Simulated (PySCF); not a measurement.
A species of formula C2H14NPSi4 has this rotational fingerprint, computed with PBE0/pcSseg-1 in PySCF (dipole) on a GFN2-xTB geometry, gas phase:

```
Rotational constants : A = 910.2, B = 667.8, C = 504.6 MHz
Dipole components    : |μa| = 0.98 D, |μb| = 0.86 D, |μc| = 0.31 D
Inertial defect      : -310.38 u·Å²
κ                    : -0.20
```

**Question.** Which structure is it? (One computed conformer of each.)
A. `[SiH3:1][CH2:2][NH:3][Si@@H:4]1[CH2:5][SiH2:6][Si@@H:7]1[PH2:8]` with Si1–C2–N3–Si4 -89°, C2–N3–Si4–C5 -62°, Si6–Si7–P8–H -47° and 46°
B. `[CH3:1][Si@@H:2]1[SiH2:3][NH:4][CH2:5][SiH2:6][Si@H:7]1[PH2:8]` with Si6–Si7–P8–H 55° and -37°, C1–Si2–Si3–N4 -107°, Si2–Si3–N4–C5 49°, Si3–N4–C5–Si6 -95°, N4–C5–Si6–Si7 58°
C. `[CH3:1][Si@@H:2]1[SiH2:3][Si@H:4]([CH3:5])[Si@@:6]1([NH2:7])[PH2:8]` with Si4–Si6–N7–H -59° and 155°, Si4–Si6–P8–H -31° and 61°, C1–Si2–Si3–Si4 -101°, Si2–Si3–Si4–C5 102°, Si3–Si4–Si6–N7 135°, C1–Si2–Si6–Si4 102°
D. `[SiH3:1][CH2:2][NH:3][Si@@H:4]1[CH2:5][SiH2:6][Si@H:7]1[PH2:8]` with Si1–C2–N3–Si4 -90°, C2–N3–Si4–C5 -59°, Si6–Si7–P8–H 41° and -52°

**Answer.** B. It is C[Si@@H]1[SiH2]NC[SiH2][Si@H]1P, an asymmetric top, point group C1. The candidates at the same level (rigid rotor, commonest isotopes):

```tsv
SMILES	A (MHz)	B (MHz)	C (MHz)	μa (D)	μb (D)	μc (D)	Δ (u·Å²)	point group	rotor
C[Si@@H]1[SiH2]NC[SiH2][Si@H]1P	910.2	667.8	504.6	0.98	0.86	0.31	-310.38	C1	asymmetric top
C[Si@@H]1[SiH2][Si@H](C)[Si@@]1(N)P	887.7	656.0	548.3	0.24	0.13	1.81	-417.90	C1	asymmetric top
[SiH3]CN[Si@@H]1C[SiH2][Si@@H]1P	1174	439.0	352.0	0.99	0.50	0.93	-145.75	C1	asymmetric top
[SiH3]CN[Si@@H]1C[SiH2][Si@H]1P	1389	386.6	326.1	1.17	0.81	0.14	-121.60	C1	asymmetric top
```

`[SiH3]CN[Si@@H]1C[SiH2][Si@@H]1P` has B 34 % too low; `[SiH3]CN[Si@@H]1C[SiH2][Si@H]1P` has A 53 % too high; `C[Si@@H]1[SiH2][Si@H](C)[Si@@]1(N)P` has C 9 % too high. No structure here is proved a minimum.

Cost: 4 timed runs behind this (PBE0/pcSseg-1 NMR shielding; inputs of 22 atoms) took 69 to 99 s of wall time each, on one thread of Arm Neoverse V1. The hosts were shared with other jobs.
